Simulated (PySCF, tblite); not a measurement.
Isomers of C7H15PS. Calculated harmonic vibrations of the isolated species, GFN2-xTB (tblite), most abundant isotopes, no scaling. This tight-binding method is rough: wavenumbers can miss measured ones by several per cent, in bad cases by 10 to 20. Modes of hydrogen on phosphorus can be 10 to 20 % off. One conformer each.

Electronic energies: PBE0/pcSseg-1 single points on the GFN2-xTB geometries (PySCF, gas phase).

```csv
SMILES,"electronic energy, lowest = 0 (kcal/mol)"
CCP1(=S)CCCCC1,0.0
CC(C)P1CCSCC1,28.8
C/C=C\P(=S)(CC)CC,24.0
C[P@H](=S)C1CCCCC1,7.1
CC(C)[C@@H]1C[P@H](=S)[C@@H]1C,25.4
CC[C@@H]1CC[P@@](C)(=S)C1,2.1
```

**Question.** How do GFN2-xTB zero-point energies change the relative energies?

**Answer.** 
| SMILES | ZPE (kcal/mol) | of it from modes above 1550 cm⁻¹ | electronic (kcal/mol) | with ZPE, lowest = 0 (kcal/mol) | lowest mode (cm⁻¹) | rings |
| --- | --- | --- | --- | --- | --- | --- |
| CCP1(=S)CCCCC1 | 129.5 | 63.7 | 0.0 | 0.0 | 60 | 1 |
| CC[C@@H]1CC[P@@](C)(=S)C1 | 129.0 | 64.1 | 2.1 | 1.5 | 40 | 1 |
| C[P@H](=S)C1CCCCC1 | 129.0 | 62.5 | 7.1 | 6.5 | 46 | 1 |
| C/C=C\P(=S)(CC)CC | 126.5 | 66.7 | 24.0 | 20.9 | 48 | 0 |
| CC(C)[C@@H]1C[P@H](=S)[C@@H]1C | 128.2 | 63.3 | 25.4 | 24.1 | 67 | 1 |
| CC(C)P1CCSCC1 | 128.3 | 63.8 | 28.8 | 27.6 | 49 | 1 |

The zero-point energies span 3.0 kcal/mol, from `C/C=C\P(=S)(CC)CC` to `CCP1(=S)CCCCC1`. The order is unchanged.

**Question.** And how do the electronic energies of GFN2-xTB itself compare?

**Answer.** `CCP1(=S)CCCCC1` 1.8; `CC[C@@H]1CC[P@@](C)(=S)C1` 2.7; `C[P@H](=S)C1CCCCC1` 0.0; `C/C=C\P(=S)(CC)CC` 30.6; `CC(C)[C@@H]1C[P@H](=S)[C@@H]1C` 18.2; `CC(C)P1CCSCC1` 33.6 kcal/mol, lowest = 0. Against the energies above, taken from the same isomer `CCP1(=S)CCCCC1`, the largest difference is 9.0 kcal/mol.

**Question.** What do entropy and thermal enthalpy add at 298.15 K and 1 bar (rigid rotor, harmonic oscillator, one conformer each)?

**Answer.** 
| SMILES | point group | symmetry number | S (cal/(mol K)) | H − H(0) (kcal/mol) | ZPE + H − H(0) − TS (kcal/mol) |
| --- | --- | --- | --- | --- | --- |
| CCP1(=S)CCCCC1 | C1 | 1 | 102.1 | 7.48 | 106.6 |
| CC[C@@H]1CC[P@@](C)(=S)C1 | C1 | 1 | 105.0 | 7.76 | 105.4 |
| C[P@H](=S)C1CCCCC1 | C1 | 1 | 101.9 | 7.30 | 105.9 |
| C/C=C\P(=S)(CC)CC | C1 | 1 | 113.9 | 8.92 | 101.4 |
| CC(C)[C@@H]1C[P@H](=S)[C@@H]1C | C1 | 1 | 103.8 | 7.76 | 105.0 |
| CC(C)P1CCSCC1 | Cs | 1 | 103.9 | 7.73 | 105.1 |

Wall times with 24 atoms in the input, where recorded: PBE0/pcSseg-1 NMR shielding in PySCF (6 runs), 57 s to 3 min each. They ran on one thread of Arm Neoverse V1 (where recorded). Some hosts were shared with other jobs, which can slow a run.
